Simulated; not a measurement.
GeI₃, charge +1, singlet, geometry from GFN2-xTB (a state made from the parent by changing its charge) (core potentials on I); PBE/def2-SVP.

Input for the program:
Input:
```yaml
crystal:
  periodic: [false, false, false]
  atoms:
    - {symbol: I, position_ang: [2.30364663, -0.96409997, 0.05148080]}
    - {symbol: Ge, position_ang: [0.00000000, 0.00000000, 0.00000000]}
    - {symbol: I, position_ang: [-1.98717143, -1.51324802, -0.01252948]}
    - {symbol: I, position_ang: [-0.31647520, 2.47734799, -0.03895132]}
basis:
  gaussian:
    orbitals: def2-SVP
hamiltonian:
  xc: pbe
total_charge: 1
accuracy: high
```

Q: Write the output that the program gives for this input, abridged.

A: 
```
Functional definition: PBE
2424 factors; integrals over basis functions are off by at most 1.7e-8 eV
mean field evaluation 1: about -80798.4531 eV, gradient 2.1e1 eV
mean field evaluation 2: about -80798.5408 eV, gradient 2.3e1 eV
mean field evaluation 4: about -80799.3769 eV, gradient 1.7e0 eV
mean field evaluation 8: about -80799.3753 eV, gradient 1.7e-2 eV
mean field evaluation 16: about -80799.3753 eV, gradient 4.4e-6 eV
mean field -80799.37530296 eV, -2969.3222746001 hartree, gradient 1.6e-8 eV, S^2 0.000000; 0 other end points of the search recorded, 0 dependent functions left out
reference -80799.37530563 eV, -2969.3222746982 hartree; 53, 53 occupied and 57, 57 virtual orbitals, 2424 factors
Total energy: -80799.37530563 eV, -2969.3222746982 hartree
```
